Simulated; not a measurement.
`[AlH2][NH]C#C[SiH3]` + `N[SiH2][GeH3]` → `[AlH2][NH][SiH2][GeH3]` + `NC#C[SiH3]` at 700 K and 1 bar (ligand exchange at the Al–N bond).

Isolated molecules relaxed with PBE0-D4/def2-TZVP; ΔE leaves out vibrations. CCSD(T)/CBS is the MP2 limit (def2-TZVPP, def2-QZVPP) plus CCSD(T) − MP2 in def2-TZVPP, frozen cores. For Ge outer-core shells are correlated without core-valence functions, which leaves a few kJ/mol of doubt a bond. Scalar relativity is left out up to krypton. Each species was taken in one conformer, which may not be the lowest.

```tsv
species	CCSD(T)/CBS energy (Eh)	H − E (kJ/mol)	S (J/(mol·K))
`[AlH2][NH]C#C[SiH3]`	-665.46726	258.9	511.4
`N[SiH2][GeH3]`	-2424.12162	249.8	454.9
`[AlH2][NH][SiH2][GeH3]`	-2666.76326	281.3	537.4
`NC#C[SiH3]`	-422.82576	227.8	433.2
```

H − E and S are ideal-gas, rigid-rotor, harmonic terms from PBE0-D4/def2-TZVP, for one conformer and one mirror image of each species. 1 Eh = 2625.50 kJ/mol, R = 8.31446 J/(mol·K).

Question: By hand: ΔE, ΔH, ΔS and ΔG.

Answer: ΔE = (-2666.76326) + (-422.82576) − (-665.46726) − (-2424.12162) = -0.00014 Eh = -0.4 kJ/mol. Δ(H − E) = 281.3 + 227.8 − 258.9 − 249.8 = 0.4, so ΔH = 0.0 kJ/mol. ΔS = 537.4 + 433.2 − 511.4 − 454.9 = 4.3 J/(mol·K). ΔG = 0.0 − 700 × (4.3)/1000 = -3.0 kJ/mol.

Question: By hand: the equilibrium constant, and the temperature at which ΔG would vanish if ΔH and ΔS stayed fixed.

Answer: log₁₀ K = −ΔG/(RT ln 10) = 0.2. With ΔH or ΔS at zero there is no such temperature.

TΔS isn't small against ΔH here. The sign of ΔG lies within the doubt. A doubt of 5 kJ/mol in ΔE shifts log₁₀ K by 0.4 here. Other conformers and mirror images would add mixing entropy, several J/(mol·K) or more a flexible species. Modes under 60 cm⁻¹, often nearly free rotors, make the harmonic entropy too high. These are equilibria of isolated gas molecules and say nothing of rates. Largest T1 diagnostic: 0.014 (customary marks: 0.02 for closed shells, 0.045 for open ones).

ΔS is within the doubt of such terms, so its sign, and with it that verdict, could turn.

Wall times of runs on species here (9 to 12 atoms): PBE0-D4/def2-TZVPP single point (4 runs), 2.8 to 4 s each; MP2/def2-QZVPP single point (4 runs), 19 to 36 s each; PBE0-D4/def2-TZVP relaxation (4 runs), 18 to 73 s each; CCSD(T)/def2-TZVPP single point (4 runs), 71 s to 2.3 min each; PBE0-D4/def2-TZVP vibrational analysis (4 runs), 2 to 3.2 min each. They ran on 2 to 4 threads of Arm Neoverse V1 or Intel Xeon Platinum 8488C (where recorded). Some hosts were shared, so the times are rough. The program was a development build.
